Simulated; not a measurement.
Mt, configuration [Rn] 5f14 6d7 7s2 (a chosen configuration; the ground configuration is not known).

Method: scalar-relativistic Kohn-Sham, r2SCAN, spin-polarised, spherical densities, finite nucleus; open shells are filled with parallel spins first (spin-orbit coupling, left out, can overturn this in heavy ions); meta-GGA in the generalised Kohn-Sham scheme; Fermi nuclear charge, rms radius 6.02 fm (estimated from 0.836 A^(1/3) + 0.57 fm); computed with a radial shooting solver on a logarithmic mesh with Libxc functionals.

Energy parts (hartree):
part                        energy
total                  -43594.9311
kinetic                 56391.7930
electron-nucleus      -115015.9799
Hartree                 15676.6232
exchange-correlation     -647.3675

Orbitals (lengths in bohr, moments of r in powers of bohr; r(max) is where P^2 peaks):
| orbital | occ. | eigenvalue (hartree) | <1/r> | r(max) |
|---|---|---|---|---|
| 1s down | 1 | -6565.266 | 174.5 | 0.005667 |
| 1s up | 1 | -6565.266 | 174.5 | 0.005667 |
| 2s up | 1 | -1320.161 | 41.25 | 0.03617 |
| 2s down | 1 | -1320.156 | 41.25 | 0.03617 |
| 2p up | 3 | -1010.983 | 30.23 | 0.03305 |
| 2p down | 3 | -1010.979 | 30.23 | 0.03305 |
| 3s up | 1 | -351.6221 | 14.81 | 0.1042 |
| 3s down | 1 | -351.6215 | 14.81 | 0.1042 |
| 3p up | 3 | -268.5931 | 11.82 | 0.1118 |
| 3p down | 3 | -268.5923 | 11.82 | 0.1118 |
| 3d up | 5 | -215.0314 | 10.67 | 0.09258 |
| 3d down | 5 | -215.0286 | 10.67 | 0.09258 |
| 4s up | 1 | -99.01999 | 6.476 | 0.2311 |
| 4s down | 1 | -99.01698 | 6.476 | 0.2311 |
| 4p up | 3 | -72.06839 | 5.355 | 0.2561 |
| 4p down | 3 | -72.06643 | 5.355 | 0.2561 |
| 4d up | 5 | -51.57888 | 4.797 | 0.2588 |
| 4d down | 5 | -51.57601 | 4.797 | 0.2588 |
| 4f up | 7 | -32.14560 | 4.438 | 0.2192 |
| 4f down | 7 | -32.14249 | 4.439 | 0.2192 |
| 5s up | 1 | -24.83334 | 3.035 | 0.4637 |
| 5s down | 1 | -24.82366 | 3.035 | 0.4637 |
| 5p up | 3 | -16.01347 | 2.514 | 0.5269 |
| 5p down | 3 | -16.00573 | 2.513 | 0.5270 |
| 5d up | 5 | -8.64948 | 2.143 | 0.5806 |
| 5d down | 5 | -8.64321 | 2.142 | 0.5807 |
| 6s up | 1 | -4.19037 | 1.351 | 0.9350 |
| 6s down | 1 | -4.16215 | 1.359 | 0.9331 |
| 6p up | 3 | -1.93370 | 1.031 | 1.137 |
| 5f up | 7 | -1.87176 | 1.678 | 0.6532 |
| 6p down | 3 | -1.86947 | 1.043 | 1.131 |
| 5f down | 7 | -1.85879 | 1.683 | 0.6530 |
| 7s up | 1 | -0.33244 | 0.4857 | 2.251 |
| 7s down | 1 | -0.27576 | 0.4576 | 2.323 |
| 6d up | 5 | -0.25685 | 0.6651 | 1.533 |
| 6d down | 2 | -0.17773 | 0.6497 | 1.527 |

The highest occupied level is 6d down at -4.836 eV. The electron density at the nucleus is 3.074e+07 e/bohr^3 (large components only). The spin density at the nucleus is 61.8 e/bohr^3 (1s 0.6, 2s -10.6, 3s 5.8, 4s 12.1, 5s -0.4, 6s -146.2, 7s 200.6).

Cost: the calculation behind this took 0.28 s on one thread (processor not recorded).
